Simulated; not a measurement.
An input meant for C5H16OSiSn⁺, that is SnHMe2(OSiMe3) with one electron fewer (charge 1, doublet).

```yaml
crystal:
  periodic: [false, false, false]
  atoms:
    - {symbol: Sn, position_ang: [1.072799, 1.554558, -0.176944]}
    - {symbol: D, position_ang: [1.158190, 1.654772, 1.561332]}
    - {symbol: C, position_ang: [3.017551, 1.392155, -1.107476]}
    - {symbol: H, position_ang: [3.573850, 0.549561, -0.655118]}
    - {symbol: H, position_ang: [3.593727, 2.328070, -0.971750]}
    - {symbol: H, position_ang: [2.881229, 1.197928, -2.188580]}
    - {symbol: C, position_ang: [-0.183598, 3.092054, -1.037331]}
    - {symbol: H, position_ang: [-1.179285, 3.066774, -0.555300]}
    - {symbol: H, position_ang: [-0.299346, 2.896724, -2.120670]}
    - {symbol: H, position_ang: [0.268666, 4.092329, -0.891110]}
    - {symbol: O, position_ang: [0.166505, -0.187307, -0.646607]}
    - {symbol: Si, position_ang: [-0.727000, -1.241099, 0.309183]}
    - {symbol: C, position_ang: [0.397817, -2.085529, 1.576263]}
    - {symbol: C, position_ang: [-1.484354, -2.527588, -0.843363]}
    - {symbol: C, position_ang: [-2.093966, -0.300219, 1.225189]}
    - {symbol: H, position_ang: [-0.162414, -2.819956, 2.192752]}
    - {symbol: H, position_ang: [0.850859, -1.344240, 2.267872]}
    - {symbol: H, position_ang: [1.223926, -2.627168, 1.070573]}
    - {symbol: H, position_ang: [-0.692491, -3.070166, -1.399619]}
    - {symbol: H, position_ang: [-2.082423, -3.274580, -0.280385]}
    - {symbol: H, position_ang: [-2.149256, -2.045533, -1.588986]}
    - {symbol: H, position_ang: [-1.667715, 0.462695, 1.910629]}
    - {symbol: H, position_ang: [-2.765565, 0.220110, 0.511078]}
    - {symbol: H, position_ang: [-2.717697, -0.984338, 1.838358]}
basis:
  gaussian: {orbitals: STO-3G}
total_charge: 1
magnetization: {spin_polarized: true, initial_magnetization: 1}
hamiltonian: {xc: {name: B2GP-PLYP}}
scf: {omitted_lower_state_checks: [starts]}
output: {forces: true}
```

```sh
$ dft run in.yaml --threads 2 --pin off --events-out ev --progress --plain --max-ram 32768MiB --backend cuda --devices 0, --max-vram 18GiB
```

(1) Predict how the program answers.

Results:

(1) The program refused the input. An element symbol is wrong.
```
Error: YAML parse error: error: line 5 column 16: `D` is not an element symbol (H … Og, case-exact)
 --> <input>:5:16
3 |   atoms:
4 |     - {symbol: Sn, position_ang: [1.072799, 1.554558, -0.176944]}
5 |     - {symbol: D, position_ang: [1.158190, 1.654772, 1.561332]}
6 |     - {symbol: C, position_ang: [3.017551, 1.392155, -1.107476]}
7 |     - {symbol: H, position_ang: [3.573850, 0.549561, -0.655118]}
```

The run behind this (24 atoms in its input) lasted 0.05 s of wall time on one NVIDIA H100 GPU, with 2 threads of AMD EPYC 7R13. The host and GPU were shared, and the program was a development build.
